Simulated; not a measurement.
C₂H₈Cl₃Si₂, doublet: at a first-order saddle point.

in.yaml

```yaml
crystal:
  periodic: [false, false, false]
  atoms:
    - {symbol: H, position_ang: [0.955991, 0.044010, 0.883031]}
    - {symbol: Si, position_ang: [-0.249222, -1.118470, -0.069949]}
    - {symbol: C, position_ang: [0.192831, -0.806603, -1.859953]}
    - {symbol: C, position_ang: [-1.925726, -0.433091, 0.396379]}
    - {symbol: Si, position_ang: [1.613821, 1.488935, 1.305325]}
    - {symbol: Cl, position_ang: [0.091299, 2.638310, 2.058537]}
    - {symbol: Cl, position_ang: [2.267891, 2.364600, -0.429922]}
    - {symbol: Cl, position_ang: [3.155744, 1.475664, 2.654626]}
    - {symbol: H, position_ang: [-0.128393, -2.563308, 0.283452]}
    - {symbol: H, position_ang: [-0.534231, -1.279364, -2.527635]}
    - {symbol: H, position_ang: [0.202969, 0.265020, -2.073392]}
    - {symbol: H, position_ang: [1.180742, -1.207421, -2.096112]}
    - {symbol: H, position_ang: [-1.961528, 0.646412, 0.230005]}
    - {symbol: H, position_ang: [-2.715566, -0.895604, -0.203870]}
    - {symbol: H, position_ang: [-2.146721, -0.619189, 1.449377]}
basis:
  gaussian: {orbitals: def2-TZVPP}
magnetization: {spin_polarized: true, initial_magnetization: 1}
hamiltonian: {xc: {name: r2SCAN0}, dispersion: d4}
```

Command:

```bash
dft run in.yaml --threads 4 --pin off --events-out ev --progress --plain --max-ram 66560MiB --backend cuda --devices 0, --max-vram 37GiB
```

What the program printed:

```
Functional definition: r2SCAN0
  name "r2SCAN0"
  cite "Bursch, Neugebauer, Ehlert & Grimme, J. Chem. Phys. 156, 134105 (2022) doi:10.1063/5.0086040"
  cite "Furness, Kaplan, Ning, Perdew & Sun, J. Phys. Chem. Lett. 11, 8208 (2020) doi:10.1021/acs.jpclett.0c02405"
  cite "Furness, Kaplan, Ning, Perdew & Sun, J. Phys. Chem. Lett. 11, 9248 (2020) doi:10.1021/acs.jpclett.0c03077"
  parent r2scan
  parameter a = 0.25
  parameter k0 = 0.174
  parameter k1 = 0.065
  parameter a1 = 4.9479
  exchange = (1 - a)*r2scan_x(k0 = k0, k1 = k1, a1 = a1) + a*exact_x
  correlation = r2scan_c
2389 factors; their error is unknown
mean field evaluation 1: about -55518.6438 eV, gradient 4.4e1 eV
mean field evaluation 2: about -55517.4225 eV, gradient 4.4e1 eV
mean field evaluation 4: about -55527.5354 eV, gradient 1.8e0 eV
mean field evaluation 8: about -55527.5510 eV, gradient 6.7e-2 eV
mean field evaluation 16: about -55527.6708 eV, gradient 2.5e-4 eV
mean field -55527.67081277 eV, -2040.6042643624 hartree, gradient 3.4e-5 eV, S^2 0.760201; 0 other end points of the search recorded, 0 dependent functions left out
reference -55527.67082678 eV, -2040.6042648771 hartree; 50, 49 occupied and 334, 335 virtual orbitals, 2389 factors
Total energy: -55527.83374775 eV, -2040.6102521123 hartree
```

The run took 8.5 s on 4 CPU threads of an AMD EPYC 7R13 and a share of one NVIDIA H100 (shared host), with 1.1 GiB of host memory at its peak.
